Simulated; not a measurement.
H$_{2}$N, charge -1, singlet, at a GFN2-xTB geometry (a state made from the parent by changing its charge) (a gas-phase anion, which may not be bound at this level), with bond 2-1 at 1.4 times its length; CASSCF(2,2)/STO-3G run with an electronic-structure code.

Here is a job for the program.
Input:
```yaml
crystal:
  periodic: [false, false, false]
  atoms:
    - {symbol: N, position_ang: [0.00623569, 0.14507572, 0.03280017]}
    - {symbol: H, position_ang: [-1.16769052, -0.71723364, -0.18665964]}
    - {symbol: H, position_ang: [0.78863321, -0.54467052, -0.10564435]}
basis:
  gaussian:
    orbitals: STO-3G
hamiltonian:
  xc: hf
total_charge: -1
magnetization: {spin_polarized: false}
correlation: {active_space: {window: {electrons: 2, orbitals: 2}}}
```

Output, abridged:

```
Functional definition: HF
85 factors; integrals over basis functions are off by at most 1.1e-5 eV
mean field evaluation 1: about -1483.3666 eV, gradient 7.7e0 eV
mean field evaluation 2: about -1483.4102 eV, gradient 7.8e0 eV
mean field evaluation 4: about -1483.6304 eV, gradient 3.3e-1 eV
mean field evaluation 8: about -1483.6311 eV, gradient 7.1e-7 eV
mean field -1483.63112622 eV, -54.5224382473 hartree, gradient 1.3e-6 eV, S^2 0.000000; 0 other end points of the search recorded, 0 dependent functions left out
reference -1483.63112622 eV, -54.5224382473 hartree; 5, 5 occupied and 2, 2 virtual orbitals, 85 factors
state -1484.69917953 eV, -54.5616884824 hartree
Total energy: -1484.69917953 eV, -54.5616884824 hartree
```
